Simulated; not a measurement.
Values are calculated unless marked as measured or tabulated.
Isoelectronic series with 11 electrons, all held in the configuration [Ne] 3s1, which need not be the ground one along the series. Code: a radial shooting solver on a logarithmic mesh with Libxc functionals. Model: Dirac Kohn-Sham, PBE, spin-unpolarised, spherical densities, finite nucleus; Fermi nuclear charge, rms radius of each element as measured or else 0.836 A^(1/3) + 0.57 fm. Total energies (hartree) and mean radii <r> (bohr) (* marks an orbital that is empty in some or all of the ions):

| ion | E (hartree) | 3p3/2* | 3p1/2* | 3s1/2 | 2p3/2 | 2p1/2 | 2s1/2 |
|---|---|---|---|---|---|---|---|
| K8+ | -580.13210 | 1.082 | 1.078 | 1.057 | 0.3459 | 0.3435 | 0.3834 |
| Co16+ | -1267.36125 | 0.6303 | 0.6257 | 0.6389 | 0.2217 | 0.2187 | 0.2515 |
| Br24+ | -2230.60436 | 0.4461 | 0.4407 | 0.4576 | 0.1631 | 0.1594 | 0.1859 |
| Tc32+ | -3479.69987 | 0.3451 | 0.3386 | 0.3550 | 0.1288 | 0.1244 | 0.1465 |
| Sb40+ | -5028.17463 | 0.2810 | 0.2734 | 0.2885 | 0.1063 | 0.1011 | 0.1200 |
| Pr48+ | -6894.1138 | 0.2366 | 0.2278 | 0.2415 | 0.09035 | 0.08436 | 0.1008 |
| Ho56+ | -9101.4220 | 0.2039 | 0.1939 | 0.2064 | 0.07842 | 0.07158 | 0.08610 |
| Re64+ | -11681.9636 | 0.1788 | 0.1675 | 0.1789 | 0.06915 | 0.06142 | 0.07444 |
| Bi72+ | -14678.4844 | 0.1588 | 0.1461 | 0.1566 | 0.06172 | 0.05303 | 0.06485 |
| Pa80+ | -18149.4807 | 0.1426 | 0.1283 | 0.1380 | 0.05562 | 0.04591 | 0.05673 |
| Es88+ | -22177.5632 | 0.1290 | 0.1129 | 0.1221 | 0.05052 | 0.03968 | 0.04969 |
| Bh96+ | -26883.2359 | 0.1176 | 0.09945 | 0.1081 | 0.04618 | 0.03409 | 0.04343 |
| Mc104+ | -32448.5401 | 0.1077 | 0.08721 | 0.09554 | 0.04244 | 0.02891 | 0.03776 |

Run times: 13 timed runs behind this took 0.09 to 0.11 s of wall time each (median 0.1 s), on one thread (processor not recorded).
